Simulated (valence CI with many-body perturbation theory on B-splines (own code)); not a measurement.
Values are calculated unless marked as measured or tabulated.
**Fm XCVI in three bases**

Level of theory: configuration interaction combined with many-body perturbation theory (CI+MBPT): three valence electrons over a frozen Dirac-Fock core [He], a basis of 9 s, 9 p, 8 d, 6 f, 3 g, 1 h functions for each j, with the one-electron correlation potential Σ1, the two-electron term Σ2, the three-electron term Σ3, Breit, model QED; selected CI, second order for the rest, scaled by the run's own slope (own B-spline code, finite nucleus).

The last digits are not significant, and no measured levels were compared; by estimate large intervals hold to a few tenths of a per cent, small ones and those within an open d or f shell to about a per cent.

The reference run has the lowest level (2s^2 2p1/2) J=1/2 and an ionisation energy of 39100.8 eV. Its largest variational space holds 8423 state functions.

Levels are named by their leading jj configuration (3d3/2^4 stands for four electrons in 3d with j = 3/2), which in mixed levels can hold well under half, so a name can repeat and another be missing. Letters in brackets count levels of one name in rising energy.

Changed runs:
A. basis 6 s, 6 p, 5 d, 3 f, 1 g
B. basis 5 s, 5 p, 4 d, 2 f

Excitation energies of the reference run in × 10³ cm⁻¹, and shifts in cm⁻¹:

```tsv
Level	Reference	A	B
(2s 2p1/2^2) J=1/2	3797.1	-190	-745
(2s^2 2p3/2) J=3/2	50111	+389	+206
(2s 2p1/2 2p3/2) J=3/2 [a]	52775	+141	-681
(2s 2p1/2 2p3/2) J=5/2	53108	+867	+456
(2s 2p1/2 2p3/2) J=3/2 [b]	54092	+657	+431
(2s 2p1/2 2p3/2) J=1/2	54113	+593	+142
(2p1/2^2 2p3/2) J=3/2	57943	-50	-882
(2s 2p3/2^2) J=5/2	103057	+738	-36
(2s 2p3/2^2) J=1/2	104432	+520	-39
(2s 2p3/2^2) J=3/2	104441	+782	+360
(2p1/2 2p3/2^2) J=3/2	107392	+425	-590
(2p1/2 2p3/2^2) J=5/2	107532	+792	+184
Ionisation energy (eV)	39100.8	+0.059	-0.017
```

Run times: 3 timed runs behind this took 6.1 to 11 s of wall time each, on one thread of Arm Neoverse V1. The hosts were shared with other jobs, which can slow a run.
